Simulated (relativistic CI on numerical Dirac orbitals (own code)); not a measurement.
# Cubic crystal-field splitting of Md2+ by operator equivalents

Problem. Md2+ (5f13) sits in a cubic field with the Wybourne parameters B⁴₀ = 3440 and B⁶₀ = 600 cm⁻¹. Find the levels of its ground J multiplet, neglecting the mixing with the other J.

Working.
1. One f hole has the ground level ²F7/2 with g_J = 8/7 and the Stevens factors β = −2/1155 and γ = 4/27027.
2. Stevens form: B₄ = β B⁴₀/8 = -0.7446 and B₆ = γ B⁶₀/16 = 0.00555 cm⁻¹, in H = B₄(O₄⁰ + 5O₄⁴) + B₆(O₆⁰ − 21O₆⁴).
3. For J = 7/2 the eigenvalues are E(Γ6) = 840B₄ − 25200B₆ = -765.3, E(Γ7) = −1080B₄ − 15120B₆ = 720.2 and E(Γ8) = 120B₄ + 20160B₆ = 22.5 cm⁻¹.
4. Order and energies above the lowest: Γ6 0.0, Γ8 787.9, Γ7 1485.6 cm⁻¹. A Γ6 ground doublet has the isotropic |g| = 2.667.

Check. Diagonalising spin-orbit coupling (free-ion gap 16062 cm⁻¹, from a Dirac-Coulomb-Breit calculation) and field together in all 14 states gives Γ6 0.0, Γ8 765.9, Γ7 1482.4 cm⁻¹, with |g| = 2.667. The other multiplet starts at 16522 cm⁻¹; the differences from the hand values come from J mixing and grow with the ratio of the field to that gap.
